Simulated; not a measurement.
## F⁻ ··· CH$_{2}$O$_{2}$

The pair of F⁻ (SMILES [F-], atom 1) and CH$_{2}$O$_{2}$ (SMILES OC=O, atoms 2–6), both closed shells, in one local arrangement (a lower one may exist), relaxed at PBE0-D4/def2-TZVPD:

```
6
angstrom
F -0.1685 0.2547 -1.5383
O 0.7307 -0.8049 0.3070
C -0.3358 0.0918 -0.0265
O -0.3280 1.1885 0.5767
H 1.3556 -0.1945 0.7166
H -1.2539 -0.5357 -0.0353
```

Basis: def2-TZVPPD, with def2-QZVPPD for the basis limit; cores frozen in the correlated methods. B3LYP uses VWN-RPA correlation. Extrapolation: Hartree–Fock as exp(−7.88 √X), correlation as X^−2.97. Interaction energies count from these two fragments, frozen as in the pair, with the counterpoise correction; negative means bound.

Problem. What is the interaction energy by CCSD(T) at an estimated basis limit (MP2 extrapolated from triple and quadruple zeta, plus CCSD(T) − MP2 in triple zeta)? (To be estimated.)

Solution. Computed: -188.1 kJ/mol. Hartree–Fock alone gives -212.7 kJ/mol at the basis limit. It counts from the two fragments frozen as in the pair.

The same quantity by other methods in triple zeta, and each one's difference from that estimate:
```
   method  E_int (kJ/mol)  difference
   PBE-D4          -179.8         8.3
revPBE-D4          -168.5        19.6
  BLYP-D4          -158.6        29.5
r2SCAN-D4          -201.9       -13.8
   B97M-V          -198.6       -10.6
  PBE0-D4          -206.5       -18.5
 B3LYP-D4          -185.2         2.9
 HSE06-D4          -206.6       -18.5
  wB97X-V          -199.2       -11.1
  wB97M-V          -197.3        -9.2
   B2PLYP          -176.0        12.1
       HF          -210.9       -22.8
      MP2          -171.7        16.4
     CCSD          -183.5         4.6
  CCSD(T)          -175.4        12.7
```
Differences are method less estimate.

Problem. Which atoms make the shortest contact between the fragments?

Solution. F1 and C3, 1.53 Å apart.

Energy to bend the free fragments (PBE0-D4 minima) into their shapes in the pair, CCSD(T)/def2-TZVPPD: CH$_{2}$O$_{2}$ 98.4 kJ/mol. This must be added to the interaction energy to get the binding energy from relaxed fragments.

Basis-set superposition shift (counterpoise-corrected less uncorrected): CCSD(T) 10.5; MP2 10.5; HF 0.4; PBE0-D4 0.6; wB97M-V 0.5 kJ/mol.

No T1 diagnostic of these runs exceeds 0.023. The restricted Hartree–Fock reference is unstable towards an unrestricted one at one or more of these structures.

For scale, one of the runs: CCSD(T)/def2-TZVPPD, 191 basis functions (an equivalent command: `dft run in.yaml --threads 2`). Time: 51 s of wall clock on 2 CPU threads; the host was shared. Peak host memory: 2.4 GiB.
